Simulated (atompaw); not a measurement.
Building the PAW (atompaw) potential for lead (PBE, scalar-relativistic).

Input for atompaw 4.2.0.5:

```
Pb 82
GGA-PBE scalarrelativistic loggrid 2001 logderivrange -12 5 426
6 6 5 4 0 0
6 1 2
0 0 0
c
c
c
c
c
v
c
c
c
c
v
c
c
v
v
3
2.60 2.40 2.55 2.10
y
-0.35
n
y
0.8
n
y
1.65
n
y
-7.1
n
custom polynom2 7 10 vanderbiltortho besselshape
4 0 troulliermartins
2.60
1.90
2.60
2.60
2.60
1.60
0.55
0.55
PWSCFOUT
UPFDX 0.0125d0 UPFXMIN -7.d0 UPFZMESH 82.d0
END
```

Command:

```bash
atompaw < Pb.input > Pb.log
```

Output (summary file):

```
[... start of the log left out ...]
         rc =    2.6138107092740284
        irc =         1504
   rc_shape =    2.4065696102938485
    rc_vloc =    2.5603846570752546
    rc_core =    2.1115190982905325
   Vloc: Norm-conserving Troullier-Martins with l= 4;e=   0.0000E+00
   Projector type: improved polynomial pseudization + Vanderbilt ortho.
   Bessel compensation charge shape zeroed at   2.4066E+00

 Number of basis functions     8
 No.   n  nodes  l      Energy         Cp coeff         Occ
  1    6    5    0   -0.8849420E+00 -0.8815984E+01  0.2000000E+01
  2  999    6    0   -0.3500000E+00 -0.2230436E+01  0.0000000E+00
  3    6    4    1   -0.2570786E+00  0.9909832E+02  0.2000000E+01
  4  999    5    1    0.8000000E+00  0.9493890E+01  0.0000000E+00
  5    5    2    2   -0.1556497E+01 -0.1605602E+01  0.1000000E+02
  6  999    3    2    0.1650000E+01 -0.1178125E+01  0.0000000E+00
  7    4    0    3   -0.9767358E+01 -0.2772358E-02  0.1400000E+02
  8  999    1    3   -0.7100000E+01 -0.3942847E+02  0.0000000E+00

 Eigenvalues of overlap operator (in the basis of projectors):
    1       -1.69914899E-01
    2       -2.29961403E-03
    3        5.11269227E-01
    4        7.07642317E-01
    5        2.05060918E+00
    6        7.26912047E+02
    7        8.27250212E+02
    8        1.49588017E+03

The overlap operator has at least one negative eigenvalue!
It might be not positive definite...
Program is stopping.
This probably means that your projectors are too similar
or that your PAW basis is incomplete.
Advice: try to change your input parameters (f.i. : reference energies).
```

The run stopped because the overlap operator built from these waves and projectors is not positive definite.

The run took about 17 s on one core of a shared server CPU.
